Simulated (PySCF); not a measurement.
Cartesian coordinates in Å; atom numbers follow the order of the lines, from 1:
```xyz
18

C     3.061   -0.411   -0.975
Si    2.264    0.559    0.447
C     0.561   -0.268    0.760
O     0.282   -1.114    1.563
O    -0.352    0.243   -0.115
C    -1.631   -0.307   -0.147
C    -2.745    0.691   -0.485
C    -2.889   -0.176   -1.724
O    -3.595   -0.211   -2.673
O    -1.873   -1.014   -1.375
H     3.228   -1.450   -0.698
H     4.020    0.015   -1.253
H     2.426   -0.404   -1.858
H     1.982    1.949    0.084
H     3.026    0.457    1.692
H    -1.781   -0.965    0.717
H    -2.389    1.699   -0.684
H    -3.601    0.713    0.182
```

[PySCF 2.14: GFN2-xTB geometry; PBE0/pcSseg-1 with gauge-including orbitals; non-relativistic Hamiltonian; single conformer; fast rotation and ring inversion assumed for equivalent nuclei; gas phase]

References, each an isolated molecule treated in the same way: TMS for ¹³C (σref 186.93).

Q: Do the ¹³C shifts follow the atomic charges (in e)? Tabulate both.

A: 
```csv
atoms,hybridisation,δ (ppm),σ para (ppm),Hirshfeld,IAO,Mulliken,ESP-fitted
C3,sp2,188.2,-255,+0.13,+0.27,+0.23,+0.45
C8,sp2,169.0,-235,+0.21,+0.54,+0.47,+0.78
C6,sp3,81.8,-134,+0.11,+0.26,+0.34,+0.74
C7,sp3,48.4,-119,-0.08,-0.37,-0.30,-0.73
C1,sp3,-8.0,-58,-0.20,-0.71,-0.63,-0.40
```

Correlation coefficients of δ with charge over these carbons: Hirshfeld +0.90, IAO +0.89, Mulliken +0.85, ESP-fitted +0.72; with the paramagnetic shielding -1.00. With so few points, grouped by hybridisation, these coefficients are fragile. Charge is one influence among several: hybridisation and low-lying excitations act through the paramagnetic term.

Shifts are as computed. Against solution values, carbons near 30 ppm lie about +3 ppm off and those near 130 ppm about +5 ppm. Of 1309 compounds with measured shifts, 239 miss one by over three times the rms of a fit or turn the order of signals round; such compounds aren't used in these exercises.

Time and hardware: the PBE0/pcSseg-1 NMR shielding run behind this (18 atoms in its input) needed 98 s of wall time on one thread of Arm Neoverse N1, with a peak memory of 0.95 GiB. The host was shared with other jobs.
